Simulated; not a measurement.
Program: an electronic-structure code.

input.yaml

```yaml
crystal:
  periodic: [false, false, false]
  atoms:
    - { symbol: C, position_ang: [-1.165513, 0.503847, 0.689127] }
    - { symbol: C, position_ang: [0.02827, -0.421177, 0.682767] }
    - { symbol: Se, position_ang: [0.254206, -1.528978, 2.25803] }
    - { symbol: "N", position_ang: [0.879928, -0.560792, -0.205514] }
    - { symbol: Si, position_ang: [1.250085, 0.07571, -1.772898] }
    - { symbol: H, position_ang: [-1.110455, 1.180535, 1.542502] }
    - { symbol: H, position_ang: [-2.085097, -0.075241, 0.781145] }
    - { symbol: H, position_ang: [-1.203889, 1.089012, -0.227251] }
    - { symbol: H, position_ang: [-0.909997, -1.059759, 2.996006] }
    - { symbol: H, position_ang: [0.312463, 1.129039, -2.24643] }
    - { symbol: H, position_ang: [1.21799, -1.041303, -2.73983] }
    - { symbol: H, position_ang: [2.608808, 0.654007, -1.723553] }
basis:
  gaussian: { orbitals: def2-SVP }
hamiltonian:
  xc: hf
neb:
  order_check: false
  images: 7
  f_tol: 0.05
  max_iterations: 8
  initial_path: linear
  final_atoms:
    - { symbol: C, position_ang: [-1.33961328, 0.13498454, 0.53058293] }
    - { symbol: C, position_ang: [0.10142657, -0.25885372, 0.75215475] }
    - { symbol: Se, position_ang: [0.54305504, -0.91224287, 2.52352083] }
    - { symbol: "N", position_ang: [1.0361703, -0.21586194, -0.05879962] }
    - { symbol: Si, position_ang: [1.32381892, 0.2325943, -1.70626318] }
    - { symbol: H, position_ang: [-1.62370793, 0.92298351, 1.22887814] }
    - { symbol: H, position_ang: [-1.99189713, -0.72051223, 0.70960523] }
    - { symbol: H, position_ang: [-1.48946422, 0.48994147, -0.48704477] }
    - { symbol: H, position_ang: [-0.78469764, -0.80012076, 3.11045125] }
    - { symbol: H, position_ang: [2.37842361, 1.26727259, -1.72216738] }
    - { symbol: H, position_ang: [0.13195568, 0.7716869, -2.41488732] }
```

Launched with:

```bash
$ dft run input.yaml --threads 2 --pin off --max-ram 3072MiB --backend cpu --events-out ev --progress --plain --runs-dir out
```

Question: What happens when this is run?

Answer: The program refused the input.

```
Error: invalid value for `neb.final_atoms`: lists 11 atoms but crystal.atoms has 12 — the final endpoint must contain the same atoms in the same order
```

The run behind this (12 atoms in its input) lasted 0.02 s of wall time on 2 threads of Arm Neoverse V1. The host was shared, so the time is rough. The program was a development build.
